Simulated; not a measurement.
Coupled-cluster diagnostics for Be₄O₄.

Geometry of the singlet (PBE-D4/def2-SVP):

```xyz
8

Be   -1.649   -0.020   -0.443
Be    0.403    0.643   -1.529
Be   -0.403   -0.643    1.529
Be    1.649    0.020    0.443
O    -1.043    0.521   -1.651
O     1.043   -0.521    1.651
O    -1.718   -0.555    0.910
O     1.718    0.555   -0.910
```

Correlated methods freeze 4 core orbitals. The structure comes from a short search, and lower isomers may exist.

(1) Estimate the CCSD(T) correlation energy, the shares of MP2 and (T), T1 and the reference's ⟨S²⟩ for: charge 0, singlet, own geometry in def2-TZVPP; and the rough time on 4 threads of Arm Neoverse V1 on a shared host.

## Answers

(1) 
| state | basis | correlation (eV) | MP2 share (%) | (T) share (%) | T1 | ⟨S²⟩ (pure) | wall time |
| --- | --- | --- | --- | --- | --- | --- | --- |
| charge 0, singlet, own geometry | def2-TZVPP | -34.104 | 96.1 | 3.4 | 0.014 | 0.00 (0.00) | 2.6 min |
Customary marks for T1 are 0.02 (closed shells), 0.045 (open shells) and about 0.05 (3d metals). T1 stays under 0.02 throughout.
